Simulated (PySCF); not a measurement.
Chain-length series, n-germane amino/cyano (end groups after the name). Isolated molecules, 0 K electronic values unless said otherwise. One relaxed conformer stands for each flexible species; it need not be the lowest. Strings in code marks are SMILES.

Level of theory: TPSSh-D3(BJ)/def2-TZVP // PBE0-D3(BJ)/def2-SVP in PySCF. Excitations are Tamm–Dancoff values on a coarser integration grid. The basis has no diffuse functions, so Rydberg states are missing or too high.

| n | species | T1 excitation (TDA) (eV) |
|---|---|---|
| 2 | `N#[C][GeH2][GeH2][NH2]` | 5.25 |
| 3 | `N#[C][GeH2][GeH2][GeH2][NH2]` | 5.03 |
| 4 | `N#[C][GeH2][GeH2][GeH2][GeH2][NH2]` | 4.85 |
| 5 | `[GeH2]([GeH2][C]#N)[GeH2][GeH2][GeH2][NH2]` | 4.69 |

Question: Fit the T1 excitation (TDA) to a + b/n by least squares and give the limit of the infinite chain.

Answer: a = 4.38 eV and b = 1.80 eV, with a largest residual of 0.05 eV. The limit a is a rough one, since such series level off at large n.
